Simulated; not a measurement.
Basis sets compared for mer-MnBr3(py)3 (C15H15Br3MnN3). Charge 0, multiplicity 5. Geometry r2SCAN-D4/def2-SVP. The program on 2 threads of AMD EPYC 7R13 on a shared host and a share (18 GiB) of an NVIDIA H100 80GB HBM3; times are rough, and most runs start from earlier orbitals.

Cartesian coordinates in Å:
```
Br 1.7516 1.0575 1.7049
Br 0.0901 -0.8184 -2.5372
Br 3.1896 0.4159 -1.4357
C -2.0609 0.2466 -0.2410
C -3.3397 0.1097 0.2967
C -3.4815 -0.4542 1.5658
C -2.3335 -0.8495 2.2548
C -1.0888 -0.6563 1.6574
C -0.2568 3.1150 -0.2326
C -0.5821 4.4252 -0.5830
C -0.3219 4.8528 -1.8870
C 0.2505 3.9520 -2.7871
C 0.5365 2.6571 -2.3529
C 0.6740 -3.0612 0.0445
C 1.0044 -4.3705 0.3932
C 2.2239 -4.6046 1.0329
C 3.0612 -3.5196 1.2993
C 2.6471 -2.2416 0.9220
Mn 1.0127 0.1313 -0.4573
N -0.9575 -0.1240 0.4305
N 0.2853 2.2474 -1.1001
N 1.4750 -2.0181 0.3083
H -1.8982 0.6447 -1.2462
H -4.2060 0.4355 -0.2838
H -4.4722 -0.5837 2.0115
H -2.3898 -1.2960 3.2502
H -0.1577 -0.9116 2.1706
H -0.4116 2.7411 0.7856
H -1.0223 5.0957 0.1598
H -0.5573 5.8761 -2.1952
H 0.4782 4.2422 -3.8158
H 0.9837 1.9110 -3.0187
H -0.2558 -2.8291 -0.4867
H 0.3185 -5.1882 0.1566
H 2.5194 -5.6199 1.3146
H 4.0275 -3.6537 1.7919
H 3.2646 -1.3565 1.1091
```

Single mean-field runs in def2-SVP, def2-TZVP are fitted with def2-universal-jkfit. At PBE0-D4/def2-SVP, PBE0-D4/def2-TZVP the charge 0 quintet is spin-contaminated (final ⟨S²⟩ up to 6.20, 6.00 for a pure state). No other spin state of charge 0 was run.

Binding counts from free atoms (Br doublet, C triplet, Mn sextet, N quartet, H doublet) in the same basis, without a counterpoise term.

```
           level  functions  energy (Eh)  HOMO (eV)  LUMO (eV)  binding per atom (eV)  wall time
 PBE-D4/def2-SVP        454   -9614.6865      -4.29      -3.58                   4.97        6 s
PBE0-D4/def2-SVP        454   -9615.0226      -6.07      -3.43                   4.83      6.5 s
```

Question: Estimate the rows for PBE-D4/def2-TZVP (with forces), PBE0-D4/def2-TZVP.

Answer: 
```tsv
level	functions	energy (Eh)	HOMO (eV)	LUMO (eV)	binding per atom (eV)	wall time
PBE-D4/def2-TZVP (with forces)	837	-9616.5657	-4.42	-3.75	4.89	9.5 s
PBE0-D4/def2-TZVP	837	-9616.8887	-6.29	-3.50	4.75	8.5 s
```
